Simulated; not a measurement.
Two structures of CH₅AlBrCl, singlet, reached by relaxing down either side of one saddle point (PBE0-D4/def2-TZVP). Energies are electronic, without zero-point energy. Program: an electronic-structure code. Basis: def2-TZVPP and def2-QZVPP. Cores are frozen in the correlated methods. Filled d shells of the heavier atoms are correlated. The def2 sets are not built for correlating such inner shells, so the correlated values are less sure here. Extrapolation: Hartree–Fock as exp(−7.88 √X), correlation as X^−2.97. First:

Al1  (-0.166, -0.779, 0.265)
H2  (-0.448, -2.203, -0.361)
C3  (-1.166, 0.835, -0.145)
Cl4  (0.953, -0.796, 2.089)
H5  (2.804, -0.301, 0.047)
Br6  (2.166, -0.237, -1.229)
H7  (-0.619, 1.738, 0.138)
H8  (-1.411, 0.901, -1.209)
H9  (-2.113, 0.842, 0.405)
(Å)

Second:

| atom | x (Å) | y (Å) | z (Å) |
| --- | --- | --- | --- |
| Al1 | 0.6470 | 0.1727 | 0.5200 |
| H2 | 0.2877 | -2.0336 | -0.3252 |
| C3 | -1.0121 | 0.8197 | -0.2240 |
| Cl4 | 0.7113 | -0.7416 | 2.4065 |
| H5 | 0.7697 | -1.7718 | -0.8424 |
| Br6 | 2.6346 | 0.6714 | -0.4296 |
| H7 | -1.2180 | 1.8307 | 0.1401 |
| H8 | -0.9672 | 0.8658 | -1.3146 |
| H9 | -1.8529 | 0.1866 | 0.0692 |

Task: Which bonds change from the first to the second?

Result: CH₄AlCl ([CH3][AlH][Cl]) + HBr → CH₃AlBrCl ([CH3][Al]([Cl])[Br]) + H₂; bonds formed: H2–H5; dative contacts that become bonds: Al1–Br6; bonds broken: Al1–H2, H5–Br6.

Task: Give the saddle point's structure and its height above each. (An estimate is asked for; the value comes from the calculation.)

Result: Computed: 24.1 kJ/mol above the first and 150.6 kJ/mol above the second (CCSD(T) at an estimated basis limit (MP2 extrapolated from triple and quadruple zeta, plus CCSD(T) − MP2 in triple zeta)).
Al1  (0.107, -0.511, 0.481)
H2  (0.464, -1.856, -0.359)
C3  (-1.143, 0.803, -0.195)
Cl4  (0.561, -0.672, 2.529)
H5  (1.713, -1.122, -0.781)
Br6  (2.496, 0.154, -0.703)
H7  (-0.902, 1.799, 0.186)
H8  (-1.135, 0.841, -1.286)
H9  (-2.161, 0.565, 0.128)
(Å)

The T1 diagnostic stays at or below 0.009.

Labels in which every atom is bracketed show which atoms are joined, not bond orders.

For scale, one of the runs: CCSD(T)/def2-TZVPP, 233 basis functions, launched by `dft run in.yaml --threads 8 --pin off --events-out ev --progress --plain --max-ram 19148MiB`. Time: 47 s of wall clock on 8 CPU threads of an Intel Xeon Platinum 8488C; the host was shared. Peak host memory: 4 GiB.
